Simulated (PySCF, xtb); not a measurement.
In(H)2(F)(HOMe) (CH6FInO), SMILES CO.[F][InH2] (of its parts, which are bonded in the computed structure), neutral, multiplicity 1.

GFN2-xTB (xtb) at its own geometry gives an orbital gap of 5.49 eV and a dipole moment of 3.35 D.

Geometry: r2SCAN-D4/def2-SVP. The def2 effective core potentials stand for the cores of In; spin–orbit coupling is left out.

Problem. What does PySCF with PBE/def2-TZVP give? (Estimate from the structure and the level; the computed values follow.)

Solution. gap 5.62 eV (levels -7.06 and -1.44 eV), dipole 2.73 D.
